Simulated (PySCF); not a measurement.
Order these species by their calculated properties.

Each SMILES stands for a single optimised conformer of the isolated species, non-relativistic unless stated; the electronic structure was computed with PySCF and density fitting.

Dipoles, sizes and rotational constants follow the conformer. The torsions of the flexible species, by atom-mapped SMILES:
- `[SiH3:1][O:2][c:3]1[cH:4][n:5][cH:6][nH:7]1`: Si1–O2–C3–C4 0°
- `[CH2:1]=[N:2][SiH:3][C:4]#[C:5][CH2:6][CH2:7][CH3:8]`: C1–N2–Si3–C4 0°, C5–C6–C7–C8 -61°
- `[CH:1]#[C:2]/[CH:3]=[C:4](\[CH3:5])[SiH2:6][NH:7][CH2:8]`: C3–C4–Si6–N7 25°, C4–Si6–N7–C8 -176°
- `[CH2:1][CH2:2][C:3]1=[N:4][CH2:5][C:6]([SiH3:7])=[CH:8]1`: C1–C2–C3–N4 -100°
- `[CH:1]#[C:2]/[CH:3]=[C:4](\[CH2:5])[SiH2:6][NH:7][CH3:8]`: C3–C4–Si6–N7 -66°, C4–Si6–N7–C8 180°
- `[CH:1]#[C:2]/[C:3]=[C:4](/[CH3:5])[SiH2:6][NH:7][CH3:8]`: C3–C4–Si6–N7 -8°, C4–Si6–N7–C8 174°
- `[CH:1]#[C:2]/[CH:3]=[C:4](\[CH3:5])[SiH2:6][N:7][CH3:8]`: C3–C4–Si6–N7 106°, C4–Si6–N7–C8 -108°

Question: Rank by smallest rotational constant, lowest first (GFN2-xTB).
A. `C([CH2])C1C=C([SiH3])CN=1` [radical]
B. `C=N[SiH]C#CCCC` [radical]
C. `C#Cc1cccoc1=O`
D. `C#C/C=C(\C)[SiH2]N[CH2]` [radical]
E. `[SiH3]Oc1cnc[nH]1`

Answer: B (0.589 GHz), D (0.693 GHz), A (0.814 GHz), C (1.034 GHz), E (1.124 GHz).

By how much do the two ends of that ranking differ?

By 0.535 GHz, between `[SiH3]Oc1cnc[nH]1` and `C=N[SiH]C#CCCC` [doublet state].

Question: Rank by isotropic g value, lowest first (unrestricted B3LYP/pcH-1, mean-field spin–orbit at GFN2-xTB geometries).
A. `C#C/C=C(\C)[SiH2][N]C` [radical]
B. `C#C/C=C(\[CH2])[SiH2]NC` [radical]
C. `C#C/[C]=C(/C)[SiH2]NC` [radical]
D. `C#C/C=C(\C)[SiH2]N[CH2]` [radical]

Answer: C (2.00202), B (2.00265), D (2.00283), A (2.00553).

By how much do the two ends of that ranking differ?

By 0.00351, between `C#C/C=C(\C)[SiH2][N]C` [doublet state] and `C#C/[C]=C(/C)[SiH2]NC` [doublet state].

Timing: 8 timed runs behind this (inputs of 13 to 18 atoms) took 31 s to 3 min of wall time each (median 2 min), on one thread of various Arm Neoverse processors (where recorded). Some hosts were shared, so the times are rough.
